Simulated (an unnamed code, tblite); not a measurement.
Removing and adding an electron: LaMe3 (C3H9La). The state is a singlet with charge 0. Geometry: PBE0-D4/def2-SVP. The unnamed code, gas phase; energy differences of separate SCF runs; the oxidised species was run as a doublet alone; the reduced species was run as a doublet alone.

```
atom    x (Å)    y (Å)    z (Å)
 La1   0.0623  -0.9768   0.3147
  C2   0.7780   0.6617   2.0499
  H3   1.6820   1.2175   1.7330
  H4   1.0154   0.1970   3.0282
  H5  -0.0122   1.4142   2.2394
  C6  -2.2458  -0.2960  -0.3294
  H7  -2.9762  -1.1303  -0.3215
  H8  -2.2617   0.1302  -1.3518
  H9  -2.6438   0.4834   0.3497
 C10   1.4757  -0.4927  -1.6784
 H11   0.8562  -0.2314  -2.5586
 H12   2.1202  -1.3426  -1.9827
 H13   2.1501   0.3660  -1.4925
```

In the def2 sets La takes a core potential; there is no spin–orbit coupling. The xTB rows come from tblite. HOMO above LUMO, or a gap near zero within one spin, warns that the state may not be the lowest or that an electron is smeared out.

(1) Estimate orbital energies and vertical ionisation energies and electron affinities at: GFN1-xTB; GFN2-xTB; PBE-D4/def2-TZVP; PBE-D4/def2-TZVPD; r2SCAN-D4/def2-TZVP; r2SCAN-D4/def2-TZVPD; PBE0-D4/def2-TZVP; PBE0-D4/def2-TZVPD.

## Answers

(1) 
| level | −HOMO (eV) | vertical IE (eV) | −LUMO (eV) | vertical EA (eV) | HOMO–LUMO gap (eV) | IE − EA (eV) | remarks |
| --- | --- | --- | --- | --- | --- | --- | --- |
| GFN1-xTB | 9.67 | 12.31 | 8.98 | 6.12 | 0.70 | 6.19 | – |
| GFN2-xTB | 9.16 | 11.83 | 8.27 | 5.67 | 0.89 | 6.17 | – |
| PBE-D4/def2-TZVP | 4.99 | 7.54 | 2.25 | – | 2.74 | – | gap within one spin near zero (+1 doublet) |
| PBE-D4/def2-TZVPD | 5.03 | – | 2.28 | 0.66 | 2.75 | – | HOMO above zero (-1 doublet) |
| r2SCAN-D4/def2-TZVP | 5.14 | 7.53 | 1.83 | – | 3.31 | – | – |
| r2SCAN-D4/def2-TZVPD | 5.16 | – | 1.84 | 0.62 | 3.32 | – | HOMO above zero (-1 doublet) |
| PBE0-D4/def2-TZVP | 6.11 | 7.82 | 1.63 | – | 4.48 | – | – |
| PBE0-D4/def2-TZVPD | 6.13 | – | 1.64 | 0.66 | 4.49 | – | HOMO above zero (-1 doublet) |

   A HOMO above zero means that the electron is unbound at that level or that self-interaction error raises the level; the energy of removing that electron tells which. Raw xTB energy differences between charge states are shifted by several eV; the methods need an empirical correction for them.

Wall-clock times with 13 atoms in the input: PBE-D4/def2-TZVP single point in the unnamed code (2 runs), 2.2 to 3.2 s each on 4 threads; PBE0-D4/def2-TZVP single point in the unnamed code (2 runs), 2.2 to 4.6 s each on 4 threads; PBE-D4/def2-TZVPD single point in the unnamed code (2 runs), 2.7 to 5 s each on 4 threads; PBE0-D4/def2-TZVPD single point in the unnamed code (2 runs), 2.9 to 7.5 s each on 4 threads; r2SCAN-D4/def2-TZVP single point in the unnamed code (2 runs), 3.7 to 8 s each on 4 threads; r2SCAN-D4/def2-TZVPD single point in the unnamed code (2 runs), 5.5 to 11 s each on 4 threads. They ran on Arm Neoverse V2. The hosts were shared, so the times are rough. The unnamed code was a development build.
